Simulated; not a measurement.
Numerical settings for the einsteinium ion Es+, [Rn] 5f11 7s1. Method: Dirac Kohn-Sham, LDA (Slater exchange, Perdew-Wang correlation), spin-unpolarised, spherical densities, point nucleus; open shells fill j = l - 1/2 first; computed with a radial shooting solver on a logarithmic mesh with Libxc functionals. The defaults (mesh step 0.008 in ln r, mesh end at 40 bohr or more with all orbitals vanishing there, Anderson mixing 0.5 over 9 steps, residual threshold near 1e-9 with the energy settled to 1e-9 hartree or 1e-11 of itself, here a cap of 55 iterations) give E = -33990.243 hartree and 7s1/2 at -9.776 eV in 16 iterations. Run on one thread of a shared host, so times are rough (Arm Neoverse N1): 0.3 s of CPU time, 0.3 s wall, 16 iterations on 2686 mesh points. Changes against that run (0 stands for a change within the tolerance of the run):

setting                    iterations  converged  E (mhartree)  e(7s1/2) (meV)  CPU (s)
mesh step in ln r 0.005            16        yes             0               0     0.47
mesh step in ln r 0.08              2         no      diverged               -     0.08
mesh step in ln r 0.02             16        yes      +0.00294               0     0.14
mesh end (bohr) 400                16        yes             0               0      0.3
mesh end (bohr) 5                  15        yes         +96.3       +3.15e+03     0.27
residual threshold 1e-16           55         no             0               0     0.55
residual threshold 1e-13           23        yes             0               0     0.36
mixing 2.5                         16        yes             0               0     0.32
linear mixing, mixing 0.2          55         no             0        -0.00556     0.78
linear mixing, mixing 0.8          55         no      +3.1e+04       -9.62e+04        2
mixing history 20                  19        yes             0               0     0.33
iteration cap 8                     8         no             0          +0.782     0.17

Settings that end as converged yet miss the energy by more than 1 mhartree: mesh end (bohr) 5 (+0.0963 hartree). A mesh that ends early acts as a hard wall.
